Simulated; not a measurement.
Ionisation ladder of einsteinium, from Es XV to Es XXI. Each ion is in the ground configuration listed by NIST, and IE = E(next ion) - E(this ion). Method: scalar-relativistic Kohn-Sham, LDA (Slater exchange, Perdew-Wang correlation), spin-polarised, spherical densities, point nucleus; open shells are filled with parallel spins first (spin-orbit coupling, left out, can overturn this in heavy ions); computed with a radial shooting solver on a logarithmic mesh with Libxc functionals.

species        configuration  IE, Delta-SCF (eV)  <r> HOMO (bohr)  IE, NIST (eV)    kind  error (eV)
Es XV           [Hg] 5f4 6p1              245.29             1.26            270  theory       -24.7
Es XVI              [Hg] 5f4              279.48            0.866            294  theory       -14.5
Es XVII             [Hg] 5f3              304.88            0.851            317  theory       -12.1
Es XVIII            [Hg] 5f2              330.87            0.837            342  theory       -11.1
Es XIX              [Hg] 5f1              357.44            0.823            367  theory        -9.6
Es XX                   [Hg]              405.87             1.05            398  theory        +7.9
Es XXI    [Xe] 4f14 5d10 6s1              428.44             1.04            421  theory        +7.4

Reference values: NIST Atomic Spectra Database (exp. = measured, semi-emp. = semi-empirical, theory = theoretical value adopted there). The ionisation energy per charge of the ion left behind rises most, in proportion, at Es XX ([Hg]), from 18.813 to 20.294 eV. Open shells are spherical and high-spin; term and fine-structure splittings are not resolved. Spin-orbit splitting is averaged out at the scalar-relativistic level.

Cost: 8 timed runs behind this needed 0.38 to 3.6 s of wall time each (median 0.42 s), on one thread (processor not recorded).
